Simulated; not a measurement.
Energy difference 5 R1 → P1, each structure at its B3LYP-D3(BJ)/def2-SVP stationary point, reached from a drawn start (curvature not checked).
R1, NH3 (SMILES N) (charge 0, multiplicity 1):
| atom | x (Å) | y (Å) | z (Å) |
|---|---|---|---|
| N | 0.0000 | 0.0000 | 0.3063 |
| H | 0.0000 | 0.9375 | -0.1021 |
| H | 0.8119 | -0.4688 | -0.1021 |
| H | -0.8119 | -0.4688 | -0.1021 |
P1, H15N5 (SMILES N.N.N.N.N) (charge 0, multiplicity 1, Z-matrix in Å and degrees):
```
N
H 1 1.0211
H 1 1.0223 2 106.71
H 1 1.0233 2 106.89 3 111.37
N 4 2.4640 1 158.45 2 -141.33
H 5 1.0221 4 96.83 1 174.18
H 5 1.0224 6 105.36 4 -172.90
H 5 1.0374 6 106.61 7 -112.46
N 8 1.9918 5 165.85 6 -120.24
H 9 1.0215 8 129.05 5 -161.07
H 9 1.0218 10 106.12 8 131.75
H 9 1.0357 10 107.40 11 112.25
N 12 2.0340 9 168.47 10 146.93
H 13 1.0224 12 130.69 9 127.91
H 13 1.0225 14 105.28 3 -174.84
H 13 1.0404 14 106.17 15 -112.29
N 16 1.9605 13 165.51 14 -105.29
H 17 1.0208 16 134.62 13 177.92
H 17 1.0243 18 107.21 16 123.42
H 17 1.0312 18 107.67 19 111.30
```

P less R. No zero-point or thermal terms. One arrangement of each flexible species, with no search for the lowest. No counterpoise correction.

Frozen-core correlation throughout.

The values were computed with an electronic-structure code (Gaussian basis) for Hartree–Fock, density functionals and correlated methods. Each number belongs to the level named beside it.

Total energies in hartree:

```json
[
 {"structure": "R1", "PBE/def2-TZVPPD": "-56.512740", "r2SCAN/def2-TZVPPD": "-56.549669", "CCSD(T)/aug-cc-pVDZ": "-56.425476"},
 {"structure": "P1", "PBE/def2-TZVPPD": "-282.593480", "r2SCAN/def2-TZVPPD": "-282.780068", "CCSD(T)/aug-cc-pVDZ": "-282.162729"}
]
```

Question: Work out the reaction energy at each level in kcal/mol (1 hartree = 627.50947 kcal/mol), and say how far PBE/def2-TZVPPD lies from CCSD(T)/aug-cc-pVDZ.

Answer: 
- PBE/def2-TZVPPD: (-282.593480) − 5 × (-56.512740) = -0.029780 hartree = -18.69 kcal/mol
- r2SCAN/def2-TZVPPD: (-282.780068) − 5 × (-56.549669) = -0.031723 hartree = -19.91 kcal/mol
- CCSD(T)/aug-cc-pVDZ: (-282.162729) − 5 × (-56.425476) = -0.035349 hartree = -22.18 kcal/mol
PBE/def2-TZVPPD less CCSD(T)/aug-cc-pVDZ: 3.49 kcal/mol. CCSD(T)/aug-cc-pVDZ is the level counted from, the highest shown, and no exact or measured value.

The program is a code for electronic structure.
